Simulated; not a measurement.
The numbers below are computed, except where a source is named.
All-electron atom: Am2+ in [Rn] 5f7. Level of theory: non-relativistic Kohn-Sham, exchange-only PBE, spin-polarised, spherical densities, point nucleus; open shells are filled with parallel spins first (spin-orbit coupling, left out, can overturn this in heavy ions); relativity is left out, which matters for an element this heavy (a radial shooting solver on a logarithmic mesh with Libxc functionals).

Normalised radial functions P(r) = r R(r), r in bohr:

```
   r/bohr * 5d down, o 5f up (the largest magnitude, 1.22, reaches the edge; | marks zero, & curves that meet)
  0.00232                             &
 0.003119                             &
 0.004228                             &
 0.005684                             &
 0.007642                             &
  0.01027                             &
  0.01381                             &
  0.01857                             o*
  0.02497                             o *
  0.03357                             o   *
  0.04514                             |o    *
  0.06068                             |o        *
  0.08159                             |  o       *
   0.1097                             |    o   *
   0.1487                             |*       o
   0.1999                  *          |          o
   0.2687             *               |         o
   0.3613                     *       |   o
   0.4857                      o      |           *
   0.6531            o                |                          *
    0.878       o                     |                          *
     1.18         o                   |               *
    1.587               o             |     *
    2.134                     o       |*
    2.869                         o   *
    3.857                            o*
    5.186                             &
```

5d down: eigenvalue -123.84 eV, 2 radial nodes at r = 0.153, 0.409 bohr, <r> = 0.823 bohr, 90 % of the charge inside 1.20 bohr. 5f up: eigenvalue -22.016 eV, 1 radial node at r = 0.402 bohr, <r> = 1.19 bohr, 90 % of the charge inside 1.88 bohr.

Timing: the run behind this took 0.46 s of wall time on one thread (processor not recorded).
